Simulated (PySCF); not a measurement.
An unknown gives this computed stick spectrum. The calculation used TDDFT CAM-B3LYP/def2-SVPD, vertical, gas phase, core orbitals frozen in the response (PySCF 2.14.0, density-fitted response routines). Geometries: GFN2-xTB, one conformer each.

```csv
state,λ (nm),f
S1,219.7,0.0035
S2,192.1,0.035
S3,182.7,0.0017
S4,176.8,0.030
S5,174.6,0.0005
S6,170.6,0.0093
S7,166.9,0.053
S8,163.1,0.084
```

Orbital energies (eV): HOMO-3 -10.46, HOMO-2 -9.94, HOMO-1 -9.00, HOMO -8.01, LUMO 1.00, LUMO+1 1.32, LUMO+2 1.61.

Question: Which structure fits? All have the formula C5H12SSi.
A. `CC(C)S[C@H]1C[SiH2]1`
B. `[SiH3]C/C(=C\SC)C`
C. `C[SiH2]SC1(C)CC1`
D. `S1CC(C1)C[SiH2]C`

Answer: C. Its S1, at 5.64 eV, is the highest among the candidates; the nearest of the others has S1 at 5.15 eV. S1 is HOMO→LUMO (67%), HOMO→LUMO+3 (10%). Löwdin shares by element: HOMO sulfur 67%, carbon 12% or more, silicon 9%; LUMO silicon 28%, sulfur 21%, carbon 13% or more, hydrogen 8% or more (atoms not listed hold the other 30%). At the same level the other candidates give, for their lowest levels:
- `CC(C)S[C@H]1C[SiH2]1`: 242 nm (f 0.041); 229 nm (f 0.067); 215 nm (f 0.030); 203 nm (f 0.008); 202 nm (f 0.011); T1 4.42 eV; HOMO -7.13, LUMO 0.85 eV
- `C[SiH2]CC1CSC1`: 267 nm (f 0.000); 210 nm (f 0.026); 200 nm (f 0.007); 190 nm (f 0.047); 176 nm (f 0.028); T1 4.19 eV; HOMO -7.59, LUMO 0.98 eV
- `CS/C=C(/C)C[SiH3]`: 241 nm (f 0.003); 227 nm (f 0.013); 221 nm (f 0.346); 211 nm (f 0.021); 196 nm (f 0.012); T1 3.79 eV; HOMO -6.96, LUMO 1.18 eV

The values belong to the conformer `[CH3:1][SiH2:2][S:3][C:4]1([CH3:5])[CH2:6][CH2:7]1`: C1–Si2–S3–C4 178°, Si2–S3–C4–C5 77°.
Triplets come from the Tamm–Dancoff approximation.

Without π bonds the low states are Rydberg-like; a valence basis with one diffuse set may place them up to an eV too high.

Timing: 4 timed runs behind this (TDDFT CAM-B3LYP/def2-SVPD; inputs of 19 atoms) needed 1.9 to 2.8 min of wall time each, on one thread of Arm Neoverse N1 or Intel Xeon at 2.5 GHz. The hosts were shared with other jobs, which can slow a run.
